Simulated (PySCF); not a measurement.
Job file and geometry (Å, from GFN2-xTB) of an NMR shielding run on SMILES [NH]1C[C@H](C=C=C)[GeH2]1, C$_{5}$H$_{9}$GeN, PySCF 2.14.0, density-fitted response routines, GIAO PBE0/pcSseg-1 NMR shielding, non-relativistic, gas phase; density fitting, a coarse starting grid and PySCF grid level 2 are the driver's defaults:

```
$ OMP_NUM_THREADS=1 python probes_run.py task.json out

{"job": {"kind": "nmr", "xc": "PBE0", "basis": "pcSseg-1"}, "charge": 0, "multiplicity": 1}
C      3.413494     0.109958    -0.387980
C      2.173033     0.354122    -0.111406
C      0.922493     0.581737     0.157476
C     -0.187484    -0.338530    -0.194077
C     -1.189175    -0.624765     0.941617
N     -2.451665    -0.506768     0.204908
Ge    -1.762856     0.378165    -1.236372
H      3.862332     0.421889    -1.318367
H      4.058814    -0.408307     0.304197
H      0.638982     1.496161     0.668060
H      0.196970    -1.263605    -0.623215
H     -1.088485     0.110957     1.747870
H     -1.074964    -1.622037     1.378217
H     -3.283584    -0.377724     0.761367
H     -2.309796    -0.201026    -2.526657
H     -1.925709     1.898716    -1.314184
```

Q: What does the program print?

A: 
```
coarse grid: 60688 points
cycle   1  E = -2326.6996562036  dE =  2.795e-01  |g| = 9.544e-01  |ddm| = 3.991e+00
cycle   2  E = -2326.6211763686  dE =  7.848e-02  |g| = 1.098e+00  |ddm| = 1.287e+00
cycle   3  E = -2326.7868710688  dE = -1.657e-01  |g| = 1.728e-01  |ddm| = 9.218e-01
cycle   4  E = -2326.7929593865  dE = -6.088e-03  |g| = 6.134e-02  |ddm| = 1.875e-01
cycle   5  E = -2326.7936427295  dE = -6.833e-04  |g| = 9.812e-03  |ddm| = 5.672e-02
cycle   6  E = -2326.7936627224  dE = -1.999e-05  |g| = 3.499e-03  |ddm| = 1.328e-02
cycle   7  E = -2326.7936653559  dE = -2.633e-06  |g| = 1.284e-03  |ddm| = 3.808e-03
final grid: 128424 points
cycle   8  E = -2326.7936816724  dE =  6.921e-07  |g| = 2.161e-03  |ddm| = 4.725e-03
cycle   9  E = -2326.7936789924  dE =  2.680e-06  |g| = 3.858e-03  |ddm| = 5.315e-03
cycle  10  E = -2326.7936828697  dE = -3.877e-06  |g| = 1.725e-04  |ddm| = 3.430e-03
cycle  11  E = -2326.7936828764  dE = -6.677e-09  |g| = 3.199e-05  |ddm| = 2.000e-04
cycle  12  E = -2326.7936828765  dE = -1.201e-10  |g| = 4.929e-06  |ddm| = 2.499e-05
converged SCF energy = -2326.7936828765

GIAO shielding tensors (ppm)
atom      isotropic    diamagn.    paramagn.     s11        s22        s33       span
  0 C      108.752     260.980    -152.228     23.463    132.032    170.760    147.297
  1 C      -32.806     261.708    -294.514    -68.995    -33.447      4.024     73.019
  2 C       88.302     258.046    -169.743      3.117    112.244    149.546    146.429
  3 C      142.997     245.274    -102.278    108.658    156.496    163.836     55.177
  4 C      125.634     246.600    -120.966    100.804    119.304    156.794     55.990
  5 N      244.669     325.616     -80.947    181.527    253.228    299.252    117.725
  6 Ge    1338.685    2756.228   -1417.543   1247.650   1286.700   1481.705    234.055
  7 H       26.839      29.334      -2.495     24.680     25.351     30.487      5.807
  8 H       26.798      29.425      -2.627     24.630     25.260     30.504      5.874
  9 H       25.946      30.416      -4.470     23.171     24.996     29.672      6.501
 10 H       28.008      31.665      -3.657     24.642     27.717     31.666      7.025
 11 H       27.913      31.588      -3.676     24.359     27.172     32.207      7.848
 12 H       27.613      30.180      -2.567     23.318     26.024     33.497     10.179
 13 H       32.009      32.055      -0.046     23.386     27.997     44.644     21.258
 14 H       25.887      28.392      -2.504     19.645     20.845     37.173     17.528
 15 H       25.706      28.564      -2.858     20.307     20.927     35.884     15.577
```

Relativistic effects, spin–orbit coupling among them, are left out; they matter for Ge and for the light atoms bonded to it.

Size and cost of the density-fitted run: 188 basis functions, 36 s wall time on 1 thread of an Arm Neoverse V1, shared host; peak memory 0.81 GiB.
